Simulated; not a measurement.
The mean radii <r> (bohr) of the occupied orbitals of an atom or ion are listed with their occupations. Calculated with a radial shooting solver on a logarithmic mesh with Libxc functionals: Dirac Kohn-Sham, RPBE, spin-unpolarised, spherical densities, finite nucleus; Fermi nuclear charge, rms radius of each element as measured or else 0.836 A^(1/3) + 0.57 fm.

| orbital | occ. | <r> |
|---|---|---|
| 1s1/2 | 2 | 0.01017 |
| 2s1/2 | 2 | 0.04172 |
| 2p1/2 | 2 | 0.03253 |
| 2p3/2 | 4 | 0.04556 |
| 3s1/2 | 2 | 0.1103 |
| 3p1/2 | 2 | 0.1021 |
| 3p3/2 | 4 | 0.1253 |
| 3d3/2 | 4 | 0.1069 |
| 3d5/2 | 6 | 0.1133 |
| 4s1/2 | 2 | 0.2368 |
| 4p1/2 | 2 | 0.2324 |
| 4p3/2 | 4 | 0.2750 |
| 4d3/2 | 4 | 0.2666 |
| 4d5/2 | 6 | 0.2781 |
| 4f5/2 | 6 | 0.2577 |
| 4f7/2 | 8 | 0.2630 |
| 5s1/2 | 2 | 0.4707 |
| 5p1/2 | 2 | 0.4792 |
| 5p3/2 | 4 | 0.5640 |
| 5d3/2 | 4 | 0.5996 |
| 5d5/2 | 6 | 0.6257 |
| 6s1/2 | 2 | 0.9786 |
| 6p1/2 | 2 | 1.052 |
| 5f5/2 | 6 | 0.7449 |
| 5f7/2 | 8 | 0.7636 |
| 6p3/2 | 4 | 1.299 |
| 7s1/2 | 1 | 2.662 |
| 6d3/2 | 4 | 1.840 |
| 6d5/2 | 5 | 2.036 |

Name the element and its charge. Open shells, if any, fill j = l - 1/2 first.

Answer. Z = 110, darmstadtium, charge 0: Ds in [Rn] 5f14 6d9 7s1. The 1s radius gives Z: for a bare nucleus <r> = (2 gamma + 1)/(2Z) with gamma = sqrt(1 - (Z/c)^2), 0.009967 bohr for Z = 110, and screening makes it slightly larger (0.01017 here). The occupations add up to 110, and the charge is Z minus that.

Time and hardware: the run behind this took 0.28 s (wall time) on one thread (processor not recorded).
